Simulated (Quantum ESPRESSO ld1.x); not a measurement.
The run below uses ld1.x (Quantum ESPRESSO 7.5).

```
 &input
    atom='In',
    iswitch=1,
    rel=1,
    lsd=1,
    dft='PZ',
    config='[Kr] 4d4 5s0 5p0',
    prefix='ld1',
    max_out_wfc=37,
    file_charge='ld1.rho',
 /
```

It prints:

```
     Program LD1 v.7.5 starts

     --------------------------- All-electron run ----------------------------

     scalar relativistic calculation

     atomic number is 49.00
     dft =PZ   lsd =1 sic =0 latt =0  beta=0.20 tr2=1.0E-14
     Exchange-correlation= PZ
                           (   1   1   0   0   0   0   0)
     mesh =2063 r(mesh) =  99.90100 a.u. xmin = -8.00 dx = 0.00800
     1 Ry =  13.60569312 eV, c = 137.03599908

     n l     nl                  e(Ry)          e(Ha)          e(eV)
     1 0     1S 1( 1.00)     -2050.0715     -1025.0357    -27892.6431
     2 0     2S 1( 1.00)      -317.8664      -158.9332     -4324.7933
     2 1     2P 1( 3.00)      -286.7700      -143.3850     -3901.7045
     3 0     3S 1( 1.00)       -70.2785       -35.1393      -956.1880
     3 1     3P 1( 3.00)       -60.1009       -30.0505      -817.7145
     4 0     4S 1( 1.00)       -20.4511       -10.2256      -278.2518
     4 1     4P 1( 3.00)       -17.2330        -8.6165      -234.4666
     3 2     3D 1( 5.00)       -44.2997       -22.1498      -602.7275
     4 2     4D 1( 4.00)       -12.3874        -6.1937      -168.5391
     5 0     5S 1( 0.00)        -8.7297        -4.3649      -118.7740
     5 1     5P 1( 0.00)        -7.6190        -3.8095      -103.6614
     1 0     1S 2( 1.00)     -2050.0690     -1025.0345    -27892.6098
     2 0     2S 2( 1.00)      -317.7709      -158.8854     -4323.4929
     2 1     2P 2( 3.00)      -286.6938      -143.3469     -3900.6681
     3 0     3S 2( 1.00)       -70.2123       -35.1062      -955.2874
     3 1     3P 2( 3.00)       -60.0294       -30.0147      -816.7415
     4 0     4S 2( 1.00)       -20.1248       -10.0624      -273.8121
     4 1     4P 2( 3.00)       -16.9052        -8.4526      -230.0069
     3 2     3D 2( 5.00)       -44.2059       -22.1030      -601.4520
     4 2     4D 2( 0.00)       -12.0669        -6.0335      -164.1789
     5 0     5S 2( 0.00)        -8.5614        -4.2807      -116.4832
     5 1     5P 2( 0.00)        -7.4750        -3.7375      -101.7024

     final scf error:  2.2E-15 reached in  21 iterations

     Etot =  -11703.167944 Ry,   -5851.583972 Ha, -159229.711617 eV
     Total magnetization:    4.00 Bohr mag.

     Ekin =   12198.282756 Ry,    6099.141378 Ha,  165966.091804 eV
     Encl =  -27812.610307 Ry,  -13906.305154 Ha, -378409.840788 eV
     Eh   =    4208.009030 Ry,    2104.004515 Ha,   57252.879525 eV
     Exc  =    -296.849423 Ry,    -148.424712 Ha,   -4038.842158 eV

     normalization and overlap integrals

     s(1S/1S) =  1.000000  <r> =   0.0297  <r2> =    0.0012  r(max) =   0.0193
     s(1S/2S) = -0.012626
     s(1S/3S) = -0.005269
     s(1S/4S) = -0.002437
     s(1S/5S) = -0.001293
     s(2S/2S) =  1.000000  <r> =   0.1286  <r2> =    0.0195  r(max) =   0.1086
     s(2S/3S) = -0.003226
     s(2S/4S) = -0.001437
     s(2S/5S) = -0.000756
     s(2P/2P) =  1.000000  <r> =   0.1122  <r2> =    0.0154  r(max) =   0.0868
     s(2P/3P) = -0.002639
     s(2P/4P) = -0.001115
     s(2P/5P) = -0.000587
     s(3S/3S) =  1.000000  <r> =   0.3487  <r2> =    0.1390  r(max) =   0.3148
     s(3S/4S) = -0.000958
     s(3S/5S) = -0.000489
     s(3P/3P) =  1.000000  <r> =   0.3469  <r2> =    0.1396  r(max) =   0.3098
     s(3P/4P) = -0.000820
     s(3P/5P) = -0.000418
     s(4S/4S) =  1.000000  <r> =   0.8138  <r2> =    0.7454  r(max) =   0.7589
     s(4S/5S) = -0.000312
     s(4P/4P) =  1.000000  <r> =   0.8628  <r2> =    0.8430  r(max) =   0.7963
     s(4P/5P) = -0.000268
     s(3D/3D) =  1.000000  <r> =   0.3233  <r2> =    0.1242  r(max) =   0.2577
     s(3D/4D) = -0.000579
     s(4D/4D) =  1.000000  <r> =   0.9621  <r2> =    1.0624  r(max) =   0.8626
     s(5S/5S) =  1.000000  <r> =   1.6496  <r2> =    3.0309  r(max) =   1.5971
     s(5P/5P) =  1.000000  <r> =   1.7781  <r2> =    3.5325  r(max) =   1.7301
     s(1S/1S) =  1.000000  <r> =   0.0297  <r2> =    0.0012  r(max) =   0.0193
     s(1S/2S) = -0.012627
     s(1S/3S) = -0.005270
     s(1S/4S) = -0.002442
     s(1S/5S) = -0.001271
     s(2S/2S) =  1.000000  <r> =   0.1286  <r2> =    0.0195  r(max) =   0.1086
     s(2S/3S) = -0.003227
     s(2S/4S) = -0.001440
     s(2S/5S) = -0.000744
     s(2P/2P) =  1.000000  <r> =   0.1122  <r2> =    0.0154  r(max) =   0.0868
     s(2P/3P) = -0.002639
     s(2P/4P) = -0.001116
     s(2P/5P) = -0.000576
     s(3S/3S) =  1.000000  <r> =   0.3485  <r2> =    0.1388  r(max) =   0.3148
     s(3S/4S) = -0.000960
     s(3S/5S) = -0.000481
     s(3P/3P) =  1.000000  <r> =   0.3467  <r2> =    0.1394  r(max) =   0.3098
     s(3P/4P) = -0.000821
     s(3P/5P) = -0.000411
     s(4S/4S) =  1.000000  <r> =   0.8132  <r2> =    0.7449  r(max) =   0.7529
     s(4S/5S) = -0.000308
     s(4P/4P) =  1.000000  <r> =   0.8630  <r2> =    0.8442  r(max) =   0.7899
     s(4P/5P) = -0.000264
     s(3D/3D) =  1.000000  <r> =   0.3231  <r2> =    0.1239  r(max) =   0.2577
     s(3D/4D) = -0.000578
     s(4D/4D) =  1.000000  <r> =   0.9656  <r2> =    1.0719  r(max) =   0.8626
     s(5S/5S) =  1.000000  <r> =   1.6684  <r2> =    3.0991  r(max) =   1.6099
     s(5P/5P) =  1.000000  <r> =   1.8016  <r2> =    3.6243  r(max) =   1.7440

     ------------------------ End of All-electron run ------------------------
```

Run on one thread of a shared host, so times are rough (Intel(R) Xeon(R) Processor @ 2.60GHz): 0.56 s of CPU time, 1.3 s wall, 21 iterations on 2063 mesh points.
